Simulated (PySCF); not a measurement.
Geometry (Å), X unknown:
```
atom      x      y      z
  X1   0.62   0.45   0.46
  H2   0.63   0.47   2.18
  H3   2.25   0.42  -0.09
  C4  -0.39   2.20  -0.28
  H5   0.09   3.11   0.11
  H6  -1.44   2.19   0.04
  H7  -0.35   2.23  -1.38
  C8  -0.41  -1.30  -0.23
  C9   0.03  -2.54  -0.05
 H10  -1.36  -1.15  -0.77
 H11   0.97  -2.77   0.47
 H12  -0.53  -3.41  -0.42
```

Total charge 0, multiplicity 1, PBE0-D3(BJ)/def2-SVP geometry.

GIAO shieldings of the other atoms, PBE0, x2c-TZVPall-2c with free s on X and pcSseg-1 elsewhere, two-component X2C with screened spin–orbit coupling, gas phase (PySCF).

| atoms | spin-free (ppm) | with spin–orbit (ppm) |
| --- | --- | --- |
| C4 | 195.6 | 197.5 |
| C8 | 39.6 | 41.6 |
| C9 | 38.3 | 37.6 |
| H2/H3 | 26.52 | 26.09 |
| H5/H6/H7 | 31.01 | 30.86 |
| H10 | 24.77 | 24.60 |
| H11/H12 | 24.91 | 24.93 |

The difference holds spin–orbit coupling.

Q: What is X, and roughly what is its own shielding with spin–orbit coupling?

A: X is tin (Sn); σ = 3651 ppm at X1. The compound is SMILES [H][Sn]([H])([CH3])[CH]=C, C3H8Sn.

Cost: of two timed runs behind this (inputs of 12 atoms), the shorter needed 52 s of wall time and the longer 2.8 min, on one thread of Arm Neoverse N1. The hosts were shared with other jobs.
